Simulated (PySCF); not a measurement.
Ranking problems on computed properties.

Each SMILES stands for a single optimised conformer of the isolated species, non-relativistic unless stated; the electronic structure was computed with PySCF and density fitting.

The conformers computed, where there is a choice (atom-mapped SMILES and torsion angles):
- `[F:1][C:2]([F:3])([F:4])[c:5]1[cH:6][cH:7][n:8][n:9][n:10]1`: F1–C2–C5–C6 -87°
- `[O:1]=[CH:2][C+:3]1[CH:4][CH:5]=[CH:6][CH:7]=[C:8]1[F:9]`: O1–C2–C3–C4 -8°
- `[F:1][c:2]1[cH:3][cH:4][o:5][c:6]1[SiH2:7][SiH2:8]`: O5–C6–Si7–Si8 -4°

The conformers of `O=CC1SCCS1`, `OCPCCC(F)(F)F` and `CO[C@@H]1OCO[C@@H]1C` aren't listed.

Question: Rank by HOMO energy, lowest first (PBE0/def2-SVPD at GFN2-xTB geometries).
A. `CO[C@@H]1OCO[C@@H]1C`
B. `O=CC1SCCS1`
C. `C(CPCO)C(F)(F)F`
D. `C(C)#Cc1ccc(F)o1`

Answer: A (-7.60 eV), C (-7.36 eV), B (-6.76 eV), D (-6.19 eV).

By how much do the two ends of that ranking differ?

By 1.41 eV, between `CC#Cc1ccc(F)o1` and `CO[C@@H]1OCO[C@@H]1C`.

Question: Rank by lowest triplet excitation (Tamm–Dancoff), highest first (TDA PBE0/def2-SVPD at GFN2-xTB geometries).
A. `O=CC1SCCS1`
B. `CO[C@@H]1OCO[C@@H]1C`
C. `CC#CC1=CC=C(F)O1`
D. `OCPCCC(F)(F)F`

Answer: B (7.01 eV), D (5.17 eV), A (3.58 eV), C (3.23 eV).

By how much do the two ends of that ranking differ?

By 3.78 eV, between `CO[C@@H]1OCO[C@@H]1C` and `CC#Cc1ccc(F)o1`.

Question: Rank by static isotropic polarisability, lowest first (PBE0/def2-SVPD at GFN2-xTB geometries).
A. `CC#Cc1ccc(F)o1`
B. `OCPCCC(F)(F)F`
C. `CO[C@@H]1OCO[C@@H]1C`
D. `S1C(SCC1)C=O`

Answer: C (70.9 au), B (83.6 au), D (87.2 au), A (90.6 au).

Give the two extremes of that set as polarisability volumes in Å³.

`CO[C@@H]1OCO[C@@H]1C`: 10.51 Å³; `CC#Cc1ccc(F)o1`: 13.43 Å³.

Question: Rank by lowest singlet excitation, lowest first (TDDFT PBE0/def2-SVPD at GFN2-xTB geometries).
A. `CO[C@@H]1OCO[C@@H]1C`
B. `O=CC1SCCS1`
C. `C(CPCO)C(F)(F)F`
D. `CC#Cc1ccc(F)o1`

Answer: B (4.18 eV), D (5.07 eV), C (6.21 eV), A (7.13 eV).

By how much do the two ends of that ranking differ?

By 2.95 eV, between `CO[C@@H]1OCO[C@@H]1C` and `O=CC1SCCS1`.

Question: Rank by smallest rotational constant, lowest first (GFN2-xTB).
A. `CC(C)=S`
B. `O=C[C+]1[CH]C=CC=C1F` [radical]
C. `FC(F)(F)c1ccnnn1`
D. `Fc1ccoc1[SiH2][SiH2]` [radical]
E. `C1CSC1`

Answer: D (0.700 GHz), C (0.847 GHz), B (0.977 GHz), A (3.328 GHz), E (4.421 GHz).

Timing: 9 timed runs behind this (inputs of 10 to 18 atoms) took 9.6 to 85 s of wall time each (median 53 s), on one thread of various Arm Neoverse and Intel Xeon processors (where recorded). Some hosts were shared with other jobs.
